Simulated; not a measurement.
Species: Md XLVI. Configuration: [Kr] 4d10 4f10.

Calculated with a radial shooting solver on a logarithmic mesh with Libxc functionals: non-relativistic Kohn-Sham, LDA (Slater exchange, Perdew-Wang correlation), spin-unpolarised, spherical densities, point nucleus; relativity is left out, which matters for an element this heavy.

Energy parts (hartree):
| part | energy |
|---|---|
| total | -30843.5967 |
| kinetic | 30838.1111 |
| electron-nucleus | -69244.3604 |
| Hartree | 7983.6199 |
| exchange-correlation | -420.9673 |

Orbitals (lengths in bohr, moments of r in powers of bohr; r(max) is where P^2 peaks):
\begin{tabular}{lrrrrrr}
orbital & occ. & eigenvalue (hartree) & r(max) & <r^4> & <r> & <1/r> \\ \hline
1s & 2 & -4545.859 & 0.009943 & 2.252e-07 & 0.01497 & 100.4 \\
2s & 2 & -857.9652 & 0.05364 & 0.00003462 & 0.06240 & 23.91 \\
2p & 6 & -834.9791 & 0.04145 & 0.00002132 & 0.05255 & 23.97 \\
3s & 2 & -270.2009 & 0.1438 & 0.001059 & 0.1536 & 9.542 \\
3p & 6 & -258.7971 & 0.1344 & 0.0009072 & 0.1452 & 9.513 \\
3d & 10 & -237.5040 & 0.1043 & 0.0005645 & 0.1253 & 9.469 \\
4s & 2 & -114.0796 & 0.3045 & 0.01676 & 0.3130 & 4.562 \\
4p & 6 & -108.6298 & 0.2997 & 0.01651 & 0.3094 & 4.504 \\
4d & 10 & -98.51699 & 0.2843 & 0.01539 & 0.2991 & 4.393 \\
4f & 10 & -84.76156 & 0.2324 & 0.01177 & 0.2742 & 4.222 \\
5s & 0 & -62.61460 & 0.5599 & 0.1519 & 0.5504 & 2.567 \\
5p & 0 & -60.01964 & 0.5634 & 0.1584 & 0.5541 & 2.524 \\
\end{tabular}

The highest occupied level is 4f at -2306.5 eV. The density falls to 0.001 e/bohr^3 at r = 0.91 bohr. The electron density at the nucleus is 7.442e+05 e/bohr^3.

Time and hardware: the calculation behind this needed 0.08 s of wall time on one thread (processor not recorded).
